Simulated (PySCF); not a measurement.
C6H11NSi2.
Atom-mapped SMILES: `[SiH3:1][SiH2:2][NH:3][c:4]1[cH:5][cH:6][cH:7][cH:8][cH:9]1` (hydrogens: H10, H11, H12 on Si1; H13, H14 on Si2; H15 on N3; H16 on C5; H17 on C6; H18 on C7; H19 on C8; H20 on C9)

The same species was optimised twice, with GFN2-xTB and with PBE0-D3(BJ)/def2-SVP (PySCF), and the same property calculations (PySCF, gas phase) were run on both structures.

```csv
coordinate,GFN2-xTB,PBE0-D3(BJ)/def2-SVP,change
Si1–Si2 (Å),2.314,2.354,+0.040
Si2–N3 (Å),1.738,1.752,+0.014
C4–C9 (Å),1.395,1.406,+0.011
C8–C9 (Å),1.381,1.392,+0.011
C6–C7 (Å),1.385,1.395,+0.010
C5–C6 (Å),1.381,1.390,+0.009
C4–C5 (Å),1.397,1.406,+0.009
N3–C4 (Å),1.377,1.386,+0.009
C7–C8 (Å),1.385,1.394,+0.009
Si2–N3–C4 (°),128.8,127.7,-1.1
C6–C7–C8 (°),119.2,118.7,-0.5
C5–C6–C7 (°),120.4,120.9,+0.5
N3–C4–C5 (°),120.2,120.6,+0.4
C5–C4–C9 (°),118.4,118.2,-0.2
C7–C8–C9 (°),120.7,120.9,+0.2
N3–C4–C9 (°),121.4,121.2,-0.2
C4–C9–C8 (°),120.5,120.6,+0.1
Si1–Si2–N3–C4 (°),62,61,-1
Si2–N3–C4–C5 (°),-176,-173,+3
```

Rotational constants: A = 2434, B = 623.5, C = 547.9 MHz (GFN2-xTB) against A = 2353, B = 618.5, C = 545.7 MHz (PBE0-D3(BJ)/def2-SVP). Point groups within 0.08 Å: C1 and C1. Atoms that the bonding makes alike are paired by their places after alignment.

On the GFN2-xTB structure: HOMO (eV) -5.99 [PBE0/pcSseg-1]; LUMO (eV) -0.27 [PBE0/pcSseg-1]; dipole (D) 1.08 [PBE0/pcSseg-1]; GIAO shielding of Si1 (ppm) 472.1 [PBE0/pcSseg-1]; GIAO shielding of Si2 (ppm) 408.4 [PBE0/pcSseg-1]; GIAO shielding of N3 (ppm) 205.3 [PBE0/pcSseg-1]; GIAO shielding of C4 (ppm) 35.0 [PBE0/pcSseg-1]; GIAO shielding of C5/C9 (mean) (ppm) 68.5 [PBE0/pcSseg-1]; GIAO shielding of C6/C8 (mean) (ppm) 51.8 [PBE0/pcSseg-1]; GIAO shielding of C7 (ppm) 64.4 [PBE0/pcSseg-1].

Q: What do these properties become on the PBE0-D3(BJ)/def2-SVP structure?

A: 
```
                                    property          level  on GFN2-xTB  on PBE0-D3(BJ)/def2-SVP  change
                                   HOMO (eV)  PBE0/pcSseg-1        -5.99                    -6.03   -0.04
                                   LUMO (eV)  PBE0/pcSseg-1        -0.27                    -0.23   +0.04
                                  dipole (D)  PBE0/pcSseg-1         1.08                     1.08    0.00
energy, GFN2-xTB geometry as zero (kcal/mol)  PBE0/pcSseg-1          0.0                     -2.3    -2.3
                 GIAO shielding of Si1 (ppm)  PBE0/pcSseg-1        472.1                    463.7    -8.4
                 GIAO shielding of Si2 (ppm)  PBE0/pcSseg-1        408.4                    404.8    -3.6
                  GIAO shielding of N3 (ppm)  PBE0/pcSseg-1        205.3                    204.7    -0.6
                  GIAO shielding of C4 (ppm)  PBE0/pcSseg-1         35.0                     33.4    -1.6
        GIAO shielding of C5/C9 (mean) (ppm)  PBE0/pcSseg-1         68.5                     65.6    -2.9
        GIAO shielding of C6/C8 (mean) (ppm)  PBE0/pcSseg-1         51.8                     49.3    -2.5
                  GIAO shielding of C7 (ppm)  PBE0/pcSseg-1         64.4                     61.7    -2.7
```

The heavy atoms differ by 0.038 Å rms after alignment. Among bonds between heavy atoms Si1–Si2 changes most (+0.040 Å). Changes are differences of the printed values. Neither structure is proved a minimum here.

Shape of the structure used: `[SiH3:1][SiH2:2][NH:3][c:4]1[cH:5][cH:6][cH:7][cH:8][cH:9]1`: Si1–Si2–N3–C4 61°, Si2–N3–C4–C5 -173°.

Wall-clock times with 20 atoms in the input: PBE0/pcSseg-1 NMR shielding (2 runs), 37 to 67 s each; PBE0-D3(BJ)/def2-SVP geometry optimisation, 3.5 min. They ran on one thread (processor not recorded). Each time covers all that its run computed.
